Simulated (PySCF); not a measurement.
In(H)(Cl)2(NH3) (Cl2H4InN), SMILES N.[InH]([Cl])[Cl] (of its parts, which are bonded in the computed structure), neutral, multiplicity 1.

Coordinates come from a B3LYP-D3(BJ)/def2-SVP optimisation. The structure was generated by enumeration; whether it is a known compound was not checked. The def2 effective core potentials stand for the cores of In; spin–orbit coupling is left out.

Two levels are set side by side: TDDFT-PBE/def2-SVPD (PySCF) and TDDFT-CAM-B3LYP/def2-SVPD (PySCF). Vertical, same geometry. The lowest singlet is HOMO→LUMO 96 % with PBE and HOMO−1→LUMO 69 %, HOMO−1→LUMO+1 18 % with the other functional; states are paired by order. Differences are taken from unrounded values.

```json
[
 {"quantity": "lowest singlet excitation (eV)", "TDDFT-CAM-B3LYP": "6.19"},
 {"quantity": "lowest triplet excitation (TDA) (eV)", "TDDFT-CAM-B3LYP": "5.54"}
]
```

Q: What does TDDFT-PBE give, and how far is it from TDDFT-CAM-B3LYP? (An estimate is asked for; the answer gives what the named calculation found.)

A: 
```tsv
quantity	TDDFT-PBE	TDDFT-PBE minus TDDFT-CAM-B3LYP
lowest singlet excitation (eV)	5.13	-1.07
lowest triplet excitation (TDA) (eV)	4.76	-0.78
```

Functionals without exact exchange tend to place singlet excitations lower, as here. Differences between two approximate levels are no errors against the true value.

Rough cost on one machine, each run with all the roots and properties that it gave: TDDFT-CAM-B3LYP against TDDFT-PBE about 7 times.
